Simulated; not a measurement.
Cu(NCMe)H (C2H4CuN). The state is a singlet with charge 0. Geometry B3LYP-D4/def2-SVP, basis def2-TZVP.

Cartesian coordinates in Å:
```
Cu -2.481 1.161 0.678
N -0.821 0.381 0.216
C 0.197 -0.094 -0.059
C 1.477 -0.691 -0.404
H 1.776 -1.415 0.369
H 2.250 0.090 -0.478
H 1.402 -1.212 -1.370
H -3.801 1.781 1.048
```

```
run  HOMO (eV)  LUMO (eV)
  A      -4.74      -1.38
  B      -8.30       1.70
  C      -4.71      -1.61
  D      -4.63      -1.53
  E      -5.57      -0.88
  F      -7.98       2.22
```

LC-ωPBE has ω = 0.4 bohr⁻¹. B3LYP takes the VWN-RPA correlation.

Task: The runs used B3LYP, HF, LC-ωPBE, PBE, r2SCAN, revPBE. Estimate which is which.

Result: A r2SCAN (0 % exact exchange); B LC-ωPBE (range-separated); C PBE (0 % exact exchange); D revPBE (0 % exact exchange); E B3LYP (20 % exact exchange); F HF (100 % exact exchange). Exact exchange lowers occupied and raises empty levels; among semilocal functionals meta-GGAs tend to open the gap a little, and such runs are hard to tell apart. The gap grows from 3.10 eV (revPBE) to 10.19 eV (HF).

Time and hardware: 6 timed runs behind this (inputs of 8 atoms) took 0.75 to 2.1 s of wall time each (median 1.2 s), on 4 threads of Arm Neoverse V2. Among them: LC-wPBE/def2-TZVP single point, 1.3 s; B3LYP-D4/def2-TZVP single point, 1.4 s. This isn't a like-for-like benchmark. The hosts were shared, and the program was a development build.
